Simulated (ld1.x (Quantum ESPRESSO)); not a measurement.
Pseudopotential generation for platinum (Pt): ultrasoft, revPBE, scalar-relativistic.

Input for ld1.x (Quantum ESPRESSO) 7.5:

```
&input
   title='Pt', zed=78., rel=1, dft='REVPBE', iswitch=3,
   config='[Xe] 4f14 5d9 6s1 6p0',
   nld=4, rlderiv=2.35, eminld=-9.0, emaxld=5.0, deld=0.04
 /
 &inputp
   pseudotype=3, tm=.true., lloc=-1, rcloc=1.30,
   nlcc=.false.,
   which_augfun='PSQ', rmatch_augfun=0.50,
   file_pseudopw='Pt.UPF', file_wfcaegen='ae.wfc', file_wfcncgen='nc.wfc', file_beta='beta', file_chi='chi', file_wfcusgen='us.wfc'
 /
8
5S  1  0   2.00   0.00  1.20  1.45  0.0
6S  2  0   1.00   0.00  1.20  1.45  0.0
5P  2  1   6.00   0.00  1.60  2.15  0.0
6P  3  1   0.00   0.00  1.60  2.15  0.0
5D  3  2   9.00   0.00  1.25  1.40  0.0
5D  3  2   0.00   3.70  1.25  1.40  0.0
4F  4  3  14.00   0.00  0.60  0.65  0.0
4F  4  3   0.00  -0.85  0.60  0.65  0.0
 &test
   configts(1)='4f14 5s2 5p6 5d9 6s1 6p0'
 /
```

Command:

```bash
ld1.x < Pt.in > Pt.out
```

The program printed (shortened: banner, matrices, multipoles, cross overlaps and the repeated all-electron block are left out):

```
Program LD1 v.7.5
     --------------------------- All-electron run ----------------------------

     Pt
     scalar relativistic calculation

     atomic number is 78.00
     dft =REVPBE   lsd =0 sic =0 latt =0  beta=0.20 tr2=1.0E-14
     Exchange-correlation= REVPBE
                           (   1   4   4   4   0   0   0)
     mesh =1277 r(mesh) =  98.81913 a.u. xmin = -7.00 dx = 0.01250
     1 Ry =  13.60569312 eV, c = 137.03599908

     n l     nl                  e(Ry)          e(Ha)          e(eV)
     1 0     1S 1( 2.00)     -5765.3104     -2882.6552    -78441.0447
     2 0     2S 1( 2.00)     -1012.7961      -506.3981    -13779.7931
     2 1     2P 1( 6.00)      -877.5521      -438.7760    -11939.7045
     3 0     3S 1( 2.00)      -237.8971      -118.9485     -3236.7547
     3 1     3P 1( 6.00)      -198.5209       -99.2605     -2701.0147
     4 0     4S 1( 2.00)       -51.1205       -25.5602      -695.5297
     4 1     4P 1( 6.00)       -38.2111       -19.1055      -519.8879
     3 2     3D 1(10.00)      -155.8797       -77.9399     -2120.8516
     5 0     5S 1( 2.00)        -7.4760        -3.7380      -101.7164
     5 1     5P 1( 6.00)        -4.1113        -2.0557       -55.9374
     4 2     4D 1(10.00)       -22.5466       -11.2733      -306.7621
     4 3     4F 1(14.00)        -5.1431        -2.5715       -69.9754
     5 2     5D 1( 9.00)        -0.4464        -0.2232        -6.0730
     6 0     6S 1( 1.00)        -0.4083        -0.2042        -5.5558
     6 1     6P 1( 0.00)        -0.0597        -0.0298        -0.8117

     final scf error:  3.6E-15 reached in  34 iterations

     Etot =  -36827.805232 Ry,  -18413.902616 Ha, -501067.816382 eV

     Ekin =   41084.858588 Ry,   20542.429294 Ha,  558987.977952 eV
     Encl =  -91529.073031 Ry,  -45764.536515 Ha,-1245316.479488 eV
     Eh   =   14325.551383 Ry,    7162.775692 Ha,  194909.055939 eV
     Exc  =    -709.142173 Ry,    -354.571086 Ha,   -9648.370785 eV

     normalization and overlap integrals

     s(1S/1S) =  1.000000  <r> =   0.0171  <r2> =    0.0004  r(max) =   0.0106
     s(2S/2S) =  1.000000  <r> =   0.0723  <r2> =    0.0062  r(max) =   0.0612
     s(2P/2P) =  1.000000  <r> =   0.0652  <r2> =    0.0052  r(max) =   0.0507
     s(3S/3S) =  1.000000  <r> =   0.1871  <r2> =    0.0400  r(max) =   0.1726
     s(3P/3P) =  1.000000  <r> =   0.1882  <r2> =    0.0411  r(max) =   0.1726
     s(4S/4S) =  1.000000  <r> =   0.4150  <r2> =    0.1943  r(max) =   0.3890
     s(4P/4P) =  1.000000  <r> =   0.4419  <r2> =    0.2219  r(max) =   0.4089
     s(3D/3D) =  1.000000  <r> =   0.1704  <r2> =    0.0340  r(max) =   0.1396
     s(5S/5S) =  1.000000  <r> =   0.9527  <r2> =    1.0189  r(max) =   0.8657
     s(5P/5P) =  1.000000  <r> =   1.1050  <r2> =    1.3830  r(max) =   0.9810
     s(4D/4D) =  1.000000  <r> =   0.4682  <r2> =    0.2534  r(max) =   0.4193
     s(4F/4F) =  1.000000  <r> =   0.5162  <r2> =    0.3247  r(max) =   0.3842
     s(5D/5D) =  1.000000  <r> =   1.6974  <r2> =    3.5114  r(max) =   1.2596
     s(6S/6S) =  1.000000  <r> =   2.9383  <r2> =    9.9924  r(max) =   2.3828
     s(6P/6P) =  1.000000  <r> =   5.2669  <r2> =   33.7225  r(max) =   3.7370

     ------------------------ End of All-electron run ------------------------

     --------------------- Generating US pseudopotential ---------------------

      Generating local potential from pseudized AE potential:
      Matching radius rcloc =   1.3000

      Local pseudo, rcloc= 1.308 Estimated cut-off energy=    14.87 Ry
      Wfc-us  5S rcutus= 1.445  Estimated cut-off energy=    26.21 Ry
      Wfc-us  6S rcutus= 1.445  Estimated cut-off energy=    51.74 Ry
      Wfc-us  5P rcutus= 2.156  Estimated cut-off energy=    19.17 Ry
      Wfc-us  6P rcutus= 2.156  Estimated cut-off energy=    35.72 Ry
      Wfc-us  5D rcutus= 1.410  Estimated cut-off energy=    56.58 Ry
      Wfc-us  5D rcutus= 1.410  Estimated cut-off energy=    70.47 Ry
      Wfc-us  4F rcutus= 0.649  Estimated cut-off energy=   374.63 Ry
      Wfc-us  4F rcutus= 0.649  Estimated cut-off energy=   405.97 Ry

     Q pseudized with Bessel functions
     Expected ecutrho=    2236.8364 due to l1=  3   l2=  3

     ------------------- End of pseudopotential generation -------------------

     Computing logarithmic derivative in   2.33862
     Computing logarithmic derivative in   2.33862
     Computing the partial wave expansion
     R is outside the sphere for l=    0 j= 0.00
     R is outside the sphere for l=    0 j= 0.00
     R is outside the sphere for l=    1 j= 0.00
     R is outside the sphere for l=    1 j= 0.00
     R is outside the sphere for l=    2 j= 0.00
     R is outside the sphere for l=    2 j= 0.00
     R is outside the sphere for l=    3 j= 0.00
     R is outside the sphere for l=    3 j= 0.00

     ---------------------- Testing the pseudopotential ----------------------

     Pt
     scalar relativistic calculation

     atomic number is 78.00   valence charge is 32.00
     dft =REVPBE   lsd =0 sic =0 latt =0  beta=0.20 tr2=1.0E-14
     mesh =1277 r(mesh) =  98.81913 xmin = -7.00 dx = 0.01250

     n l     nl             e AE (Ry)        e PS (Ry)    De AE-PS (Ry)
     4 3     4F   1(14.00)       -5.14310       -5.14304       -0.00005
     1 0     5S   1( 2.00)       -7.47602       -7.47598       -0.00003
     2 1     5P   1( 6.00)       -4.11132       -4.11130       -0.00003
     3 2     5D   1( 9.00)       -0.44636       -0.44635       -0.00001
     2 0     6S   1( 1.00)       -0.40834       -0.40834       -0.00001
     3 1     6P   1( 0.00)       -0.05966       -0.05967        0.00001

     eps = 5.7E-15  iter =  7

     Etot =  -36827.805232 Ry,  -18413.902616 Ha, -501067.816382 eV
     Etotps = -1068.699336 Ry,    -534.349668 Ha,  -14540.395208 eV

     Ekin =     626.578820 Ry,     313.289410 Ha,    8525.039136 eV
     Encl =   -2385.015227 Ry,   -1192.507614 Ha,  -32449.785275 eV
     Ehrt =     975.328543 Ry,     487.664272 Ha,   13270.020852 eV
     Ecxc =     -73.815445 Ry,     -36.907723 Ha,   -1004.310293 eV
     Epseu=    -211.776027 Ry,    -105.888013 Ha,   -2881.359628 eV

     ---------------------- End of pseudopotential test ----------------------
```

The ghost test of this file was not conclusive. Its overlap operator is not positive definite in a basis up to 400 Ry (lowest eigenvalue p -0.42), so the file is unfit for use: the generalised eigenproblem breaks down once the basis is large enough, and its test numbers describe a broken file.

Generation and configuration tests took about 4.7 s on one core of a shared server CPU.

Transferability test of the new file with ld1.x, input:

```
&input
   title='Pt', zed=78., rel=1, dft='REVPBE', iswitch=2,
   config='[Xe] 4f14 5d9 6s1 6p0'
 /
 &test
   file_pseudo='Pt.UPF', nconf=8,
   configts(1)='4f14 5s2 5p6 5d9 6s1 6p0',
   configts(2)='4f14 5s2 5p6 5d9 6s0 6p0',
   configts(3)='4f14 5s2 5p6 5d8 6s0 6p0',
   configts(4)='4f14 5s2 5p6 5d7 6s0 6p0',
   configts(5)='4f13 5s2 5p6 5d10 6s1 6p0',
   configts(6)='4f14 5s2 5p6 5d10 6s0 6p0',
   configts(7)='4f14 5s2 5p6 5d9 6s0 6p1',
   configts(8)='4f14 5s2 5p6 5d8 6s1 6p0'
 /
```

```bash
ld1.x < Pt.test.in > Pt.test.out
```

Pseudopotential blocks of its output, shortened (energy terms left out; the distinct warnings before each block abridged to one line each):

```
     ---------------------- Testing the pseudopotential ----------------------

     n l     nl             e AE (Ry)        e PS (Ry)    De AE-PS (Ry)
     4 3     4F   1(14.00)       -5.14310       -5.14304       -0.00005
     1 0     5S   1( 2.00)       -7.47602       -7.47598       -0.00003
     2 1     5P   1( 6.00)       -4.11132       -4.11130       -0.00003
     3 2     5D   1( 9.00)       -0.44636       -0.44635       -0.00001
     2 0     6S   1( 1.00)       -0.40834       -0.40834       -0.00001
     3 1     6P   1( 0.00)       -0.05966       -0.05967        0.00001

     eps = 6.5E-15  iter =  7

     Etot =  -36827.805232 Ry,  -18413.902616 Ha, -501067.816382 eV
     Etotps = -1068.699336 Ry,    -534.349668 Ha,  -14540.395207 eV

     ---------------------- End of pseudopotential test ----------------------

          ---------------------- Testing the pseudopotential ----------------------

     n l     nl             e AE (Ry)        e PS (Ry)    De AE-PS (Ry)
     4 3     4F   1(14.00)       -5.74306       -5.73127       -0.01180  !
     1 0     5S   1( 2.00)       -8.07955       -8.07387       -0.00568  !
     2 1     5P   1( 6.00)       -4.71902       -4.71373       -0.00529  !
     3 2     5D   1( 9.00)       -1.04487       -1.04368       -0.00119
     2 0     6S   1( 0.00)       -0.93632       -0.93688        0.00056
     3 1     6P   1( 0.00)       -0.48424       -0.49658        0.01234  !

     eps = 4.1E-15  iter = 22

     Etot =  -36827.138500 Ry,  -18413.569250 Ha, -501058.745032 eV
     Etotps = -1068.032030 Ry,    -534.016015 Ha,  -14531.316046 eV
     dEtot_ae =       0.666732 Ry
     dEtot_ps =       0.667306 Ry,   Delta E=      -0.000574 Ry

     ---------------------- End of pseudopotential test ----------------------

          Warning: n=4, l=3 expected 0 nodes, found 1
     ---------------------- Testing the pseudopotential ----------------------

     n l     nl             e AE (Ry)        e PS (Ry)    De AE-PS (Ry)
     4 3     4F   1(14.00)       -6.68650       -6.73328        0.04678  !
     1 0     5S   1( 2.00)       -9.01467       -9.03797        0.02330  !
     2 1     5P   1( 6.00)       -5.64134       -5.66232        0.02098  !
     3 2     5D   1( 8.00)       -1.89575       -1.90362        0.00787  !
     2 0     6S   1( 0.00)       -1.61526       -1.61484       -0.00041
     3 1     6P   1( 0.00)       -1.04791       -1.01242       -0.03550  !

     eps = 1.8E-15  iter = 61

     Etot =  -36825.677378 Ry,  -18412.838689 Ha, -501038.865452 eV
     Etotps = -1066.569748 Ry,    -533.284874 Ha,  -14511.420681 eV
     dEtot_ae =       2.127854 Ry
     dEtot_ps =       2.129588 Ry,   Delta E=      -0.001734 Ry

     ---------------------- End of pseudopotential test ----------------------

          ---------------------- Testing the pseudopotential ----------------------

     n l     nl             e AE (Ry)        e PS (Ry)    De AE-PS (Ry)
     4 3     4F   1(14.00)       -7.75353       -7.92100        0.16747  !
     1 0     5S   1( 2.00)      -10.06438      -10.14934        0.08496  !
     2 1     5P   1( 6.00)       -6.67142       -6.72768        0.05626  !
     3 2     5D   1( 7.00)       -2.84321       -2.87685        0.03364  !
     2 0     6S   1( 0.00)       -2.36593       -2.37179        0.00586  !
     3 1     6P   1( 0.00)       -1.69353       -1.81021        0.11669  !

     eps = 8.3E-15  iter = 34

     Etot =  -36823.315562 Ry,  -18411.657781 Ha, -501006.731309 eV
     Etotps = -1064.184224 Ry,    -532.092112 Ha,  -14478.963980 eV
     dEtot_ae =       4.489670 Ry
     dEtot_ps =       4.515112 Ry,   Delta E=      -0.025442 Ry

     ---------------------- End of pseudopotential test ----------------------
```

The test run then stopped with an error in chargeps: “negative rho”.
